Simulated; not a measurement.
Species: He. Configuration: [He]. Method: scalar-relativistic Kohn-Sham, PBEsol, spin-polarised, spherical densities, point nucleus; computed with a radial shooting solver on a logarithmic mesh with Libxc functionals.

Normalised radial functions P(r) = r R(r), r in bohr:

```
   r/bohr * 1s (the largest magnitude, 0.92, reaches the edge; | marks zero)
  0.05145 |            *
  0.06038 |              *
  0.07085 |                *
  0.08315 |                   *
  0.09758 |                      *
   0.1145 |                         *
   0.1344 |                            *
   0.1577 |                                *
   0.1851 |                                   *
   0.2172 |                                       *
   0.2548 |                                           *
   0.2991 |                                              *
   0.3509 |                                                 *
   0.4118 |                                                    *
   0.4833 |                                                     *
   0.5672 |                                                      *
   0.6656 |                                                     *
    0.781 |                                                   *
   0.9166 |                                                *
    1.076 |                                            *
    1.262 |                                      *
    1.481 |                                *
    1.738 |                         *
     2.04 |                   *
    2.394 |             *
    2.809 |        *
    3.297 |     *
    3.869 |  *
```

1s: eigenvalue -15.499 eV, 0 radial nodes, <r> = 0.951 bohr, 90 % of the charge inside 1.75 bohr.

Time and hardware: the calculation behind this took 0.09 s (wall time) on one thread (processor not recorded).
